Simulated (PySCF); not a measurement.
## Heavy-atom effects in (F3Sn)2CH2

Geometry:
```csv
atom,x (Å),y (Å),z (Å)
Sn1,-0.711,1.022,-0.934
F2,-2.325,1.342,0.044
F3,-1.375,1.007,-2.741
F4,0.544,2.463,-1.030
C5,0.124,-0.945,-0.628
Sn6,0.796,-0.784,1.361
F7,-0.066,-1.667,2.818
F8,0.164,1.084,1.396
F9,2.652,-0.766,1.809
H10,0.951,-1.129,-1.328
H11,-0.655,-1.714,-0.738
```

Calculated values (PySCF 2.14.0): GIAO shieldings, PBE0/pcSseg-1 (x2c-TZVPall-2c with s functions decontracted on Sn), gas phase, Gaussian nuclear model, PBE0-D3(BJ)/def2-SVP geometry.

Equivalent atoms are averaged.

Isotropic shieldings, spin-free X2C:
```
            atoms  σ (ppm)
          Sn1/Sn6     2913
F2/F3/F4/F7/F8/F9    313.2
               C5    172.7
          H10/H11    29.14
```

(1) Give the shieldings of the two-component calculation and the changes.

(2) How much does spin–orbit coupling lower the total energy, and what happens to the HOMO–LUMO gap?

Results:

(1) 
| atoms | place against the nearest atom past Zn | spin change | σ, full (ppm) |
| --- | --- | --- | --- |
| Sn1/Sn6 | itself | +852 | 3765 |
| F2/F3/F4/F7/F8/F9 | bonded | +5.1 | 318.3 |
| C5 | bonded | -5.5 | 167.2 |
| H10/H11 | 2 bonds away | -0.12 | 29.02 |

Spin change: spin–orbit X2C less spin-free X2C; at a heavy nucleus it also holds the spin-dependent field terms, which shield all compounds of the element alike (a few ppm at F already). Among H and C the largest spin change is at C5 (bonded): deshielded by 5.5 ppm, so its chemical shift rises against a spin-free estimate.

(2) With screened-nuclear spin–orbit coupling the energy falls by 45.0 eV, nearly all of it in the cores of the heavy atoms; the gap stays at 6.96 eV.

Of two timed runs behind this (inputs of 11 atoms), the shorter took 4.2 min of wall time and the longer 13 min, on one thread of Arm Neoverse V2. The hosts were shared with other jobs.
